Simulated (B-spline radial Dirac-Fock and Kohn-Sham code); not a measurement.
Mt⁶⁵⁺: scattering cross sections and density moments

System: Mt⁶⁵⁺ in the configuration [Kr] 4d8 (predicted ground configuration).

These are calculated numbers from a radial atomic solver; the model is configuration-average Dirac-Fock orbitals.

| Item | Value |
| --- | --- |
| Sum of ⟨r⟩ | 6.280 bohr |
| Sum of ⟨r²⟩ | 1.370 bohr² |
| Sum of ⟨1/r⟩ | 959.34 per bohr |
| Langevin diamagnetic susceptibility | -1.09 × 10⁻⁶ cm³/mol |
| Lamb shielding (α²/3)Σ⟨1/r⟩ | 17030 ppm |

Coherent scattering is the Thomson cross section weighted by f₀², without anomalous dispersion; incoherent scattering is Klein-Nishina weighted by S. The Lamb formula is the non-relativistic shielding expression. Electron correlation is left out. A dash stands where the photon energy is too low for the impulse approximation behind that column.

```
hν (keV)  coherent (b)  incoherent (b)  incoherent per electron (b)
       1          1286               –                            –
  8.0478          1174               –                            –
 17.4793         879.4               –                            –
      20         801.4               –                            –
      30         556.7           6.906                        0.157
     100         117.0           13.65                        0.310
     200         38.60           14.26                        0.324
    1000         2.147           8.966                        0.204
```

Incoherent scattering overtakes coherent scattering between 200 and 1000 keV.
